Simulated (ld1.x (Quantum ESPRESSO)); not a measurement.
At (Z = 85): TM semilocal pseudisation with PBE, scalar-relativistic reference atom.

ld1.x (Quantum ESPRESSO) 7.5 input, shortened:

```
&input
   title='At', zed=85., rel=1, dft='PBE', iswitch=3,
   config='[Xe] 4f14 5d10 6s2 6p5'
 /
 &inputp
   pseudotype=1, tm=.true., lloc=2,
   nlcc=.false.
 /
3
6S  1  0   2.00   0.00  2.38  2.38  0.0
6P  2  1   5.00   0.00  2.06  2.06  0.0
5D  3  2  10.00   0.00  1.74  1.74  0.0
 &test
   configts(1)='5d10 6s2 6p5'
 /
```

All-electron outer shells of the reference configuration (PBE, scalar-relativistic, ld1.x):

| shell | level (eV) | outermost node (bohr) | outermost maximum (bohr) |
| --- | --- | --- | --- |
| 5s | -186.52 | 0.43 | 0.74 |
| 5p | -116.83 | 0.46 | 0.82 |
| 5d | -39.62 | 0.49 | 0.97 |
| 6s | -19.37 | 0.93 | 1.70 |
| 6p | -6.67 | 1.07 | 2.19 |

Results:

| Quantity | Value |
| --- | --- |
| Cutoffs needed | 70 Ry and 110 Ry (the cutoffs (Ry, on a coarse ladder) from which the occupation-weighted sum of valence levels, in a spherical-Bessel basis at the reference potential, stays within 10 and 1 mRy of its value at 400 Ry) |
| Ghost test | no extra level below or beside the all-electron valence levels (s, p, d tested); the semilocal form is local in each channel, so this says nothing of the separable form that plane-wave codes build from it (spherical-Bessel basis up to 400 Ry, 20 bohr box) |
| Largest excitation error | -80 meV (all-electron minus pseudo) for 5d9 6s2 6p5, out of 7 test configurations |

Generation and tests took about 1.4 s on one core of a shared server CPU.
